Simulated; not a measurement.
Reactions of CH$_{7}$NSiZn, SMILES `C[SiH2][NH][ZnH]`.

Gas-phase electronic energies from the program, PBE0-D4/def2-TZVP geometries. CCSD(T)/CBS adds triple-zeta CCSD(T) − MP2 to the extrapolated MP2 energy (def2 sets, frozen cores). This one scheme is used for every species, atoms too. Double bonds are as drawn, so ΔE can hold a change between cis and trans. No spin–orbit coupling; open shells (•) take unrestricted orbitals. Spin–orbit coupling would lower the free atoms: a little for C, Si. Scalar relativity is left out up to krypton. Each species was taken in one conformer, which may not be the lowest.

Problem. Order these by ΔE at CCSD(T)/CBS, lowest first. (Best estimate.)
A. `C[SiH2][NH][ZnH]` → C• + 7 H• + N• + Si• + Zn (atom)
B. `C[SiH2][NH][ZnH]` + CH₃OH → `C[O][ZnH]` + `C[SiH2]N`
C. `C[SiH2][NH][ZnH]` + `BC(=C)C` → `BC(=C)[SiH2]C` + `C[NH][ZnH]`
D. `C[SiH2][NH][ZnH]` + `O/C=N/CF` → `O/C=[N]/[ZnH]` + `C[SiH2]NCF`
E. `C[SiH2][NH][ZnH]` → `N[CH2][Zn][SiH3]`
F. `C[SiH2][NH][ZnH]` + `F/C=C/F` → `C[SiH2]/C(F)=C\F` + `[NH2][ZnH]`
G. `C[SiH2][NH][ZnH]` + `NCF` → `FC[NH][ZnH]` + `C[SiH2]N`

Solution. B (+0.02 eV), D (+0.13 eV), G (+0.22 eV), F (+0.67 eV), C (+1.29 eV), E (+1.98 eV), A (+35.82 eV).

Largest T1 diagnostic: 0.017, for Zn (atom).

Wall times of runs on species here (5 to 14 atoms): PBE0-D4/def2-TZVP relaxation (16 runs), 4.5 s to 2.2 min each; PBE0-D4/def2-TZVP vibrational analysis (13 runs), 17 s to 5.9 min each. They ran on 2 to 4 threads of various AMD EPYC, Arm Neoverse and Intel Xeon processors (where recorded). Some hosts were shared with other jobs. The program was a development build.
